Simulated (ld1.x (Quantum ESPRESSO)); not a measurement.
**I (Z = 53): PAW pseudisation with PBE, scalar-relativistic reference atom.**

- Element: iodine (I)
- Generator: ld1.x (Quantum ESPRESSO) 7.5
- Type: PAW
- Functional: PBE
- Relativity: scalar-relativistic
- Frozen core: [Kr] 4d10
- Valence charge: 7
- Reference configuration: 5s2 5p5
- Partial waves: 5s (bound): rcut 1.20, rcutus 1.60 bohr; 5s channel at -0.9 Ry: rcut 1.20, rcutus 1.60 bohr; 5p (bound): rcut 1.60, rcutus 1.85 bohr; 5p channel at 1 Ry: rcut 1.60, rcutus 1.85 bohr
- Local potential: all-electron potential smoothed inside 1.55 bohr (lloc = -2)
- Core correction: Bessel-smoothed model core inside 0.90 bohr
- Augmentation charge: BESSEL, radius 1.10 bohr

All-electron outer shells of the reference configuration (PBE, scalar-relativistic, ld1.x):

```
shell  level (eV)  outermost node (bohr)  outermost maximum (bohr)
   4p     -127.57                   0.37                      0.72
   4d      -50.28                   0.35                      0.78
   5s      -17.41                   0.88                      1.70
   5p       -7.09                   0.96                      2.02
```

Question: Does this generation succeed?

Answer: No. ld1.x (Quantum ESPRESSO) 7.5 stopped with "new_paw_hamiltonian: negative rho": the spherical valence density built from the smooth waves and the augmentation charge turned negative at some radius.

Cost: the run behind this lasted 0.12 s of wall time on one thread (processor not recorded).
